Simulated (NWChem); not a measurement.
# C₂H₂BFO₂; SMILES O1C=COB1F

```xyz
8

F      0.0000     0.0000    -2.0195
B      0.0000     0.0000    -0.7064
O      0.0000     1.1334     0.0670
C      0.0000     0.6702     1.3583
C      0.0000    -0.6702     1.3583
O      0.0000    -1.1334     0.0670
H      0.0000     1.3957     2.1680
H      0.0000    -1.3957     2.1680
```
Atoms are numbered in this order, from 1.

Program: NWChem. Medium grid unless said otherwise, to which SCAN and Minnesota functionals are sensitive. Structure relaxed at the PBE0/def2-SVP level. B3LYP is NWChem's, with the RPA form of VWN correlation. Total energies of different functionals are on different scales.

```
level                                                               energy (Ha)  highest occupied level (eV)  orbital gap (eV)  dipole (D)
------------------------------------------------------------------  -----------  ---------------------------  ----------------  ----------
B3LYP/def2-SVP                                                        -352.4201                        -6.85              7.17        2.39
PBE/def2-SVP                                                          -352.0355                   (withheld)              5.39        2.18
RPBE/def2-SVP                                                         -352.4005                        -5.78              5.41        2.14
PBE0/def2-SVP                                                         -352.0425                        -7.12              7.65        2.43
BLYP/def2-SVP                                                         -352.3470                        -5.66              5.35        2.19
r2SCAN/def2-SVP                                                       -352.2396                        -6.11              5.81        2.32
M05-2X/def2-SVP                                                       -352.3770                        -8.43             10.08        2.58
LC-wPBE (HJS exchange hole, range parameter 0.4 per bohr)/def2-SVP    -352.1686                        -9.85             12.78        2.47
PW91/def2-SVP                                                         -352.3053                        -5.90              5.39        2.20
```

Q: What belongs in the gaps?

A: 
- PBE/def2-SVP, highest occupied level (eV): -5.85
